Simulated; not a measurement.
All-electron atom: the berkelium ion Bk89+ in [He] 2s2 2p4. Calculated with a radial shooting solver on a logarithmic mesh with Libxc functionals: Dirac Kohn-Sham, BLYP, spin-unpolarised, spherical densities, finite nucleus; open shells fill j = l - 1/2 first; Fermi nuclear charge, rms radius 5.82 fm (estimated from 0.836 A^(1/3) + 0.57 fm).

Normalised radial functions P(r) = r R(r) (large component), r in bohr:

```
   r/bohr * 2p1/2, o 2p3/2, + 3s1/2 (the largest magnitude, 4.51, reaches the edge; | marks zero, & curves that meet)
0.0007122                             o*  +
0.0008769                             o*  +
 0.001088                             o *  +
  0.00134                             o *  +
  0.00165                             o *   +
 0.002048                             |o *  +
 0.002521                             |o  *  +
 0.003129                             |o   * +
 0.003852                             | o   * +
 0.004781                             |  o   *+
 0.005886                             |   o  + *
 0.007306                             |    o +   *
 0.008995                             |    + o     *
  0.01107                             |  +     o      *
  0.01374                             +           o      *
  0.01692                          +  |              o      *
    0.021                      +      |                  o    *
  0.02586                   +         |                     o   *
  0.03209                 +           |                       o  *
  0.03951                  +          |                        o*
  0.04904                      +      |                      *o
  0.06038                             +                 *  o
  0.07434                             |       +    *   o
  0.09226                             |      *   o   +
   0.1136                             |   * o            +
    0.141                             |* o              +
   0.1736                             *o           +
   0.2154                             &      +
   0.2652                             &  +
   0.3292                             &+
   0.4053                             &
```

2p1/2: eigenvalue -34397 eV, 0 radial nodes, <r> = 0.0408 bohr, 90 % of the charge inside 0.0694 bohr. 2p3/2: eigenvalue -29138 eV, 0 radial nodes, <r> = 0.0512 bohr, 90 % of the charge inside 0.0829 bohr. 3s1/2 (empty): eigenvalue -14559.9 eV, 2 radial nodes at r = 0.0141, 0.0611 bohr, <r> = 0.125 bohr, 90 % of the charge inside 0.184 bohr.

The calculation behind this took 0.04 s on one thread (processor not recorded).
